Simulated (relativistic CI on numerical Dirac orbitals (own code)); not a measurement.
Bk18+: computed level list

These numbers are calculated, not measured: Dirac-Coulomb-Breit CI, separate exchange-only KLI orbitals for each configuration, a model potential for QED, unscaled Slater integrals (own radial code, finite nucleus).

CI space (outside the closed core [Kr] 4d10 4f14 5s2): 5p⁶5d¹⁰6s, 5p⁶5d¹⁰5f, 5p⁶5d¹⁰6p, 5p⁶5d¹⁰6d, 5p⁶5d⁹6s5f, 5p⁶5d¹⁰6f, 5p⁶5d⁹6s², 5p⁶5d¹⁰6g, 5p⁶5d¹⁰7s, 5p⁶5d¹⁰5g, 5p⁶5d⁹6s5g, 5p⁶5d⁹6s6p, 5p⁶5d¹⁰7p, 5p⁵5d¹⁰6s5f, 5p⁶5d¹⁰7d, 5p⁶5d¹⁰8s, 5p⁶5d⁹6s6d, 5p⁶5d¹⁰8p, 5p⁵5d¹⁰6s5g. Double excitations out of closed p, d and f shells are left out; levels of such configurations are missing from the list, as are those of other unlisted configurations, and high levels can miss mixing partners.

The lowest level is 5p⁶5d¹⁰6s ²S1/2, with 100 % of that term; Hund's rules for 5p⁶5d¹⁰6s give ²S with J = 1/2, in agreement.

```tsv
No.	Configuration	Term	J	E (eV)	%	Next component (%)	Landé g
1	5p⁶5d¹⁰6s	²S	1/2	0.000	100		2.001
2	5p⁶5d¹⁰5f	²F°	5/2	23.135	100		0.855
3	5p⁶5d¹⁰5f	²F°	7/2	25.478	100		1.142
4	5p⁶5d¹⁰6p	²P°	1/2	29.274	99	1 5p⁶5d⁹6s5f ²P°	0.664
5	5p⁶5d¹⁰6p	²P°	3/2	55.530	99	1 5p⁶5d⁹6s5f ²P°	1.333
6	5p⁶5d¹⁰6d	²D	3/2	100.983	100		0.799
7	5p⁶5d¹⁰6d	²D	5/2	105.380	98	2 5p⁶5d⁹6s² ²D	1.200
8	5p⁶5d⁹6s²	²D	5/2	111.012	98	2 5p⁶5d¹⁰6d ²D	1.198
9	5p⁶5d⁹6s²	²D	3/2	124.148	100		0.797
10	5p⁶5d⁹6s5f	⁴P°	1/2	125.656	93	5 ²P°	2.515
11	5p⁶5d⁹6s5f	⁴P°	3/2	127.034	79	14 ⁴D°	1.614
12	5p⁶5d⁹6s5f	²P°	1/2	128.673	78	20 ⁴D°	0.562
13	5p⁶5d⁹6s5f	⁴P°	5/2	129.358	45	40 ⁴D°	1.432
14	5p⁶5d⁹6s5f	⁴H°	11/2	129.786	64	32 ²H°	1.124
15	5p⁶5d⁹6s5f	²H°	9/2	130.216	47	46 ⁴H°	0.953
16	5p⁶5d⁹6s5f	⁴H°	13/2	130.551	100		1.230
17	5p⁶5d⁹6s5f	²P°	3/2	130.807	29	25 ²D°	0.957
18	5p⁶5d⁹6s5f	⁴F°	7/2	131.225	53	26 ⁴D°	1.233
19	5p⁶5d⁹6s5f	⁴F°	5/2	131.745	43	28 ²D°	1.127
20	5p⁶5d⁹6s5f	⁴G°	9/2	132.213	38	34 ⁴F°	1.180
21	5p⁶5d⁹6s5f	²D°	3/2	132.555	49	27 ²P°	0.879
22	5p⁶5d⁹6s5f	²G°	7/2	132.676	43	22 ⁴H°	0.920
23	5p⁶5d⁹6s5f	²H°	11/2	132.781	90	10 ⁴H°	1.094
24	5p⁶5d⁹6s5f	²F°	5/2	133.164	44	42 ²D°	1.006
25	5p⁶5d⁹6s5f	⁴F°	9/2	133.924	46	41 ²G°	1.196
26	5p⁶5d⁹6s5f	⁴G°	11/2	134.671	80	19 ²H°	1.236
27	5p⁶5d⁹6s5f	²F°	7/2	135.135	50	22 ²G°	1.112
28	5p⁶5d⁹6s6p	⁴P°	5/2	136.001	37	28 ⁴D°	1.328
29	5p⁶5d⁹6s5f	²F°	7/2	136.081	55	26 ⁴D°	1.172
30	5p⁶5d⁹6s5f	²G°	9/2	136.369	64	21 ²H°	1.074
31	5p⁶5d⁹6s5f	²F°	5/2	136.531	39	35 ²D°	0.991
32	5p⁶5d⁹6s5f	⁴D°	1/2	137.526	75	19 ²P°	0.263
33	5p⁶5d⁹6s5f	⁴D°	3/2	138.235	45	37 ²D°	1.121
34	5p⁶5d⁹6s6p	⁴F°	7/2	138.774	41	34 ²F°	1.249
35	5p⁶5d⁹6s6p	²F°	5/2	138.964	42	21 ⁴P°	1.106
36	5p⁶5d⁹6s6p	²P°	3/2	139.489	31	27 ²D°	1.155
37	5p⁶5d¹⁰7s	²S	1/2	141.571	100		2.001
38	5p⁶5d⁹6s5f	⁴H°	7/2	142.348	73	21 ²G°	0.730
39	5p⁶5d⁹6s5f	²H°	9/2	143.345	40	39 ⁴H°	0.977
40	5p⁶5d⁹6s5f	²D°	5/2	143.489	48	31 ⁴P°	1.319
41	5p⁶5d⁹6s5f	²D°	3/2	143.650	47	38 ⁴F°	0.713
42	5p⁶5d¹⁰5g	²G	9/2	143.815	100		1.111
43	5p⁶5d¹⁰5g	²G	7/2	143.904	100		0.888
44	5p⁶5d⁹6s5f	⁴F°	5/2	144.911	35	30 ⁴D°	1.120
45	5p⁶5d⁹6s5f	²D°	3/2	145.553	36	29 ²P°	0.986
```

Energies count from the lowest computed level; ° marks odd parity.

The mean weight of the leading LS term, summed over parents, in these 45 levels is 66 %, and that of the leading jj configuration (from the same eigenvectors) 88 %, so jj coupling describes them better and the LS labels are nominal.

At this charge transitions that keep the count of f electrons are usually good to a few per cent. Levels that differ in their count of f electrons can be misplaced by several ten thousand cm⁻¹, since the correlation energy of f electrons is missing or only estimated; rates across such gaps can be off by orders of magnitude.

LS names give the leading component of a level, which can be under half, so a name can repeat, a term be missing and a line seem to break the LS rules.

The calculation behind this needed 1.7 s of wall time on one thread of Arm Neoverse V2. The host was shared with other jobs.
